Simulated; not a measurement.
The same ligand exchange along the group Mg, Zn, Cd.

Isolated molecules relaxed with PBE0-D4/def2-TZVP; ΔE leaves out vibrations. CCSD(T)/CBS adds triple-zeta CCSD(T) − MP2 to the extrapolated MP2 energy (def2 sets, frozen cores). Functionals use def2-TZVPP. Elements past krypton have def2 core potentials. For As, Cd, Mg outer-core shells are correlated without core-valence functions, which leaves a few kJ/mol of doubt a bond. Scalar relativity is left out up to krypton. One conformer a species, not always the lowest.

| reaction | CCSD(T)/CBS(def2) (eV) |
| --- | --- |
| `[SiH3][O][Mg][O][SiH3]` + `[SiH3]C[AsH2]` → `[SiH3]C[AsH][SiH3]` + `[OH][Mg][O][SiH3]` | 1.01 |
| `[SiH3][O][Zn][O][SiH3]` + `[SiH3]C[AsH2]` → `[SiH3]C[AsH][SiH3]` + `[OH][Zn][O][SiH3]` | 0.82 |
| `[SiH3][O][Cd][O][SiH3]` + `[SiH3]C[AsH2]` → `[SiH3]C[AsH][SiH3]` + `[OH][Cd][O][SiH3]` | ? |

**Question.** Fill in the missing values. (Best estimate.)

**Answer.** Computed: `[SiH3][O][Cd][O][SiH3]` + `[SiH3]C[AsH2]` → `[SiH3]C[AsH][SiH3]` + `[OH][Cd][O][SiH3]`: +0.80 eV.

Largest T1 diagnostic: 0.016, for `[OH][Zn][O][SiH3]`.

Wall times of runs on species here: CCSD(T)/def2-TZVPP single point (6 runs), 8 s to 6.6 min each. They ran on 2 to 4 threads of various AMD EPYC and Arm Neoverse processors, plus one NVIDIA H100 GPU for one of the runs. Shared hosts and GPUs; development build.
